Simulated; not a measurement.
Ligand exchange: Zr(CH3)4 + Nb(CH3)(OH)2O → Zr(CH3)3(OH) + Nb(CH3)2(OH)O

Species: Zr(CH3)4, singlet; Nb(CH3)(OH)2O, singlet; Zr(CH3)3(OH), singlet; Nb(CH3)2(OH)O, singlet. The partners trade CH3 for OH: Zr–CH3 and Nb–OH bonds give way to Zr–OH and Nb–CH3.

Shapes, held fixed at every level: PBE0-D4/def2-TZVP. Flexible molecules stand in one conformer, not always the lowest. Programs: an electronic-structure code. Electronic energies: no zero-point or thermal term.

(1) Estimate ΔE of this reaction.

Answers

(1) The highest level, CCSD(T)/def2-TZVPP, gives ΔE = -15.9 kJ/mol; the levels span -21.1 to -7.3. The column of differences is taken from that level and isn't an error. No measured value is set beside it here. For atoms past krypton def2 sets carry core potentials with scalar relativity. Outer-core shells of Nb, Zr are correlated, in sets that cover them unevenly.

| level | kind | ΔE (kJ/mol) | less CCSD(T)/def2-TZVPP |
| --- | --- | --- | --- |
| PBE-D4/def2-TZVPP | GGA | -7.3 | +8.6 |
| r2SCAN-D4/def2-TZVPP | meta-GGA | -8.3 | +7.6 |
| B3LYP-D4/def2-TZVPP | global hybrid | -10.9 | +5.0 |
| PBE0-D4/def2-TZVPP | global hybrid | -10.3 | +5.6 |
| r2SCAN0-D4/def2-TZVPP | global hybrid | -11.3 | +4.6 |
| wB97M-V/def2-TZVPP | range-separated hybrid | -16.2 | -0.3 |
| CCSD(T)/def2-SVP | coupled cluster or CI | -21.1 | -5.2 |
| CCSD(T)/def2-TZVPP | coupled cluster or CI | -15.9 | 0.0 |

Time and hardware: 34 timed runs behind this (inputs of 10 to 17 atoms) took 1.7 s to 5.2 min of wall time each (median 6.3 s), on 2 to 8 threads of various AMD EPYC and Arm Neoverse processors, plus one NVIDIA H100 GPU for 16 of the runs. The hosts and some GPUs were shared, so the times are rough. The program was a development build.
